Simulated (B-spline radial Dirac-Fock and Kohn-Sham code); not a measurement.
# Dipole and non-dipole photoemission parameters of Pu 4s

System: the Pu atom in the configuration [Rn] 5f6 7s2; threshold 1559.0 eV (tabulated edge). The computed values come from a radial atomic solver: Dirac-Hartree-Slater photoionisation with a Latter tail; cross sections with all multipoles, angular parameters from the dipole term and its interference with E2.

The run's input, task.json:

```json
{"items": [{
  "Z": 94,
  "q": 0,
  "cfg": [[1, 0, 2], [2, 0, 2], [2, 1, 6], [3, 0, 2], [3, 1, 6], [3, 2, 10], [4, 0, 2], [4, 1, 6], [4, 2, 10], [4, 3, 14], [5, 0, 2], [5, 1, 6], [5, 2, 10], [5, 3, 6], [6, 0, 2], [6, 1, 6], [7, 0, 2]],
  "A": 244,
  "rrms": 5.8948,
  "do": "xps",
  "hv": [56.0, 60.6, 111.0, 150, 165.0, 182.0, 187.0, 200, 255.0, 290.0, 300, 348.0, 370.0, 400, 600, 878.0, 1253.6, 1370.0, 2070.0, 2470.0, 2570.0, 2920.0, 2940.0, 2984.4, 2990.0, 4460.0, 7250.0, 9251.7, 12100.0],
  "edges": {"K": 121791.0, "L1": 23104.0, "L2": 22266.0, "L3": 18057.0, "M1": 5933.0, "M2": 5547.0, "M3": 4563.0, "M4": 3970.0, "M5": 3775.0, "N1": 1559.0, "N2": 1380.0, "N3": 1123.0, "N4": 846.0, "N5": 798.0, "N6": 436.0, "N7": 424.0, "O1": 350.0, "O2": 283.0, "O3": 213.0, "O4": 113.0, "O5": 102.0}
}]}
```

Launch: `python xray2_run.py task.json out`

For linearly polarised light dσ/dΩ = σ/(4π) [1 + β P₂(cos θ) + (δ + γ cos²θ) sin θ cos φ], with θ from the polarisation vector and φ the angle between the beam and the projection of the electron momentum on the plane normal to the polarisation.

| hν (eV) | σ (kb) | β | γ |
| --- | --- | --- | --- |
| 2070 | 18.7 | 1.514 | 1.016 |
| 2470 | 15.0 | 1.588 | 0.966 |
| 2570 | 14.3 | 1.602 | 0.951 |
| 2920 | 12.1 | 1.641 | 0.892 |
| 2940 | 12.0 | 1.643 | 0.889 |
| 2984.4 | ? | ? | ? |
| 2990 | 11.7 | 1.648 | 0.880 |
| 4460 | 6.53 | 1.731 | 0.622 |
| 7250 | 2.98 | 1.790 | 0.230 |
| 9251.7 | 1.95 | 1.810 | 0.041 |
| 12100 | 1.19 | 1.827 | -0.120 |

Question: Give the values at Ag Lα (2984.4 eV).

Answer: σ = 11.7 kb, β = 1.647, γ = 0.881. For an s subshell δ is negligible.
